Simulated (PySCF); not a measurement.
Two-component Hartree-Fock for Am⁶⁷⁺ (americium, charge +67)

Start: [Ar] 3d10. Calculated with PySCF 2.14 in an uncontracted even-tempered set (15 s from 23 bohr⁻², ratio 2.8; 13 p from 30 bohr⁻², ratio 2.8; 8 d from 30 bohr⁻², ratio 2.8; 3 f from 110 bohr⁻², ratio 3): generalised Hartree-Fock with the X2C-1e Hamiltonian and a Gaussian nucleus; one run each with spin-orbit coupling (SO) switched off, then screened by Boettger's factors.

| spinor shell | electrons | ε, spin-free (eV) | ε, screened SO (eV) | weight of nominal j (screened SO) | rms radius, screened SO (bohr) |
| --- | --- | --- | --- | --- | --- |
| 1s1/2 | 2 | -130266.7 | -130176.5 | 1.000 | 0.0145 |
| 2s1/2 | 2 | -28346.2 | -28319.4 | 1.000 | 0.0588 |
| 2p1/2 | 2 | -24134.9 | -27494.3 | 1.000 | 0.0491 |
| 2p3/2 | 4 | -24134.9 | -22974.7 | 1.000 | 0.0589 |
| 3s1/2 | 2 | -10298.3 | -10290.9 | 1.000 | 0.148 |
| 3p1/2 | 2 | -9103.7 | -9928.7 | 1.000 | 0.140 |
| 3p3/2 | 4 | -9103.7 | -8810.2 | 1.000 | 0.159 |
| 3d3/2 | 4 | -8144.0 | -8278.7 | 1.000 | 0.136 |
| 3d5/2 | 6 | -8144.0 | -8053.3 | 1.000 | 0.140 |

| quantity | spin-free | screened SO |
| --- | --- | --- |
| E (hartree) | -26236.36541 | -26337.38763 |
| M_J | 0 | 0 |
| ⟨J²⟩ | 0.000 | 0.000 |
| ⟨L²⟩ | 0.000 | 0.199 |
| ⟨S²⟩ | 0.000 | 0.199 |

Breit and QED terms are absent; they matter most for the inner s and p1/2 levels.

Densities and radii are taken from the X2C orbitals without a picture-change correction, which distorts them close to the nucleus.

Without spin-orbit coupling the j labels of p, d and f shells carry no meaning; the spin-free column gives the mean over the occupied spinors of each nl shell.
